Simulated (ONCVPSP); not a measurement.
Varying the ONCV potential for holmium (Ho)

Base potential:

ONCVPSP 4.0.1 input, shortened (lines: element, Z, core and valence counts, functional; n l f; lmax; l rc ep ncon nbas qcut; lloc lpopt rc5 dvloc0; l nproj debl; icmod fcfact rcfact), PBE, scalar-relativistic:

```
  Ho 67.00    9    5        4      upf
    1    0    2.00
    2    0    2.00
    2    1    6.00
    3    0    2.00
    3    1    6.00
    3    2   10.00
    4    0    2.00
    4    1    6.00
    4    2   10.00
    4    3   11.00
    5    0    2.00
    5    1    6.00
    6    0    1.75
    6    1    0.25
    3
    0    1.95    0.00    4    7    5.00
    1    2.40    0.00    4    9    7.20
    2    2.05    0.23    4    8    5.30
    3    0.90    0.00    4    8   16.60
    4    5    0.55    0.00
    0    2    2.90
    1    2    3.00
    2    2    3.40
    3    1    1.70
    3    3.25    1.00
```

In the d channel the program set the typed energies aside and used 0.050, 3.450 Ha.

Cutoffs, loose and tight: the cutoffs (Ha) at which the residual kinetic energy of the hardest occupied pseudo-wave falls to 1 and 0.1 mHa per electron. They do not see the model core or the augmentation charge, which bear on the density cutoff. Test errors are all-electron minus pseudo excitation energies from the reference, over the configurations 4f11 5s2 5p6 6s2 6p0; 4f11 5s2 5p6 6s1 6p0; 4f11 5s2 5p6 6s0 6p0; 4f12 5s2 5p6 6s0 6p0. A dash means not determined; rows that change the core or the reference have their own tests.

A true bound ghost makes a file unfit for plane-wave use even where its test errors are small: the radial tests pick states by their node count and pass the ghost by.

| change | outcome | cutoff, loose | cutoff, tight | bound ghosts | GHOST(+) flags above zero | largest test error (meV) |
| --- | --- | --- | --- | --- | --- | --- |
| base | generated, projector energies reset by the program | 134 Ha | 329 Ha | s, p, d | s | tests left out (the all-electron energies of this program are off by 10 to 40 meV for near-neutral 4f atoms) |
| s: qcut 3.2; p: qcut 4.6; d: qcut 3.4; f: qcut 10.6 | failed: ERROR pspot: first pseudo wave function has node, program will stop | – | – | – | – | – |
| s: qcut 3.8; p: qcut 5.5; d: qcut 4.1; f: qcut 12.7 | generated, projector energies reset by the program | 346 Ha | 531 Ha | s, p | s | tests left out (the all-electron energies of this program are off by 10 to 40 meV for near-neutral 4f atoms) |
| s: qcut 5.1; p: qcut 7.3; d: qcut 5.4; f: qcut 16.9 | generated, projector energies reset by the program | 136 Ha | 320 Ha | s, p, d | s | tests left out (the all-electron energies of this program are off by 10 to 40 meV for near-neutral 4f atoms) |
| s: qcut 6.2; p: qcut 8.9; d: qcut 6.5; f: qcut 20.4 | generated, projector energies reset by the program | 166 Ha | 189 Ha | s, p, d | s | tests left out (the all-electron energies of this program are off by 10 to 40 meV for near-neutral 4f atoms) |
| s: qcut 6.7; p: qcut 9.7; d: qcut 7.1; f: qcut 22.3 | generated, projector energies reset by the program | 186 Ha | 215 Ha | s, p, d | s | tests left out (the all-electron energies of this program are off by 10 to 40 meV for near-neutral 4f atoms) |
| s: qcut 7.1; p: qcut 10.2; d: qcut 7.5; f: qcut 23.6 | failed: ERROR pspot: first pseudo wave function has node, program will stop | – | – | – | – | – |

Task: What comes out with this change to the base: s: qcut 4.3; p: qcut 6.2; d: qcut 4.5; f: qcut 14.2?

Result: outcome: generated, projector energies reset by the program; cutoff, loose: 319 Ha; cutoff, tight: 434 Ha; bound ghosts: s, p, d; GHOST(+) flags above zero: s; largest test error (meV): tests left out (the all-electron energies of this program are off by 10 to 40 meV for near-neutral 4f atoms).

Task: What comes out with this change to the base: s: qcut 5.7; p: qcut 8.2; d: qcut 6; f: qcut 18.8?

Result: outcome: generated, projector energies reset by the program; cutoff, loose: 152 Ha; cutoff, tight: 171 Ha; bound ghosts: s, p, d; GHOST(+) flags above zero: s; largest test error (meV): tests left out (the all-electron energies of this program are off by 10 to 40 meV for near-neutral 4f atoms).

Time and hardware: 9 timed runs behind this (2 unconverged or failed) lasted 0.84 to 8.6 s of wall time each (median 8.2 s), on one thread (processor not recorded).
